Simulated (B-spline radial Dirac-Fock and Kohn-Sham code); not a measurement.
# Np⁴⁰⁺: scattering cross sections and density moments

System: neptunium as Np⁴⁰⁺, [Kr] 4d10 4f7.

Calculated with an atomic code on a B-spline grid, using configuration-average Dirac-Fock orbitals.

* Sum of ⟨r⟩: 10.96 bohr
* Sum of ⟨r²⟩: 3.351 bohr²
* Sum of ⟨1/r⟩: 743.86 per bohr
* Langevin diamagnetic susceptibility: -2.65 × 10⁻⁶ cm³/mol
* Lamb shielding (α²/3)Σ⟨1/r⟩: 13200 ppm

Coherent scattering is the Thomson cross section weighted by f₀², without anomalous dispersion; incoherent scattering is Klein-Nishina weighted by S. The Lamb formula is the non-relativistic shielding expression. Electron correlation is left out. A dash stands where the photon energy is too low for the approximation behind that column; near and below the binding energies the other columns are rough too.

```
hν (keV)  coherent (b)  incoherent (b)  incoherent per electron (b)
       1          1863               –                            –
       2          1846               –                            –
       5          1736               –                            –
  8.0478          1557               –                            –
      10          1424               –                            –
 17.4793         951.2           6.649                        0.125
      20         829.3           7.740                        0.146
      50         265.5           15.68                        0.296
```
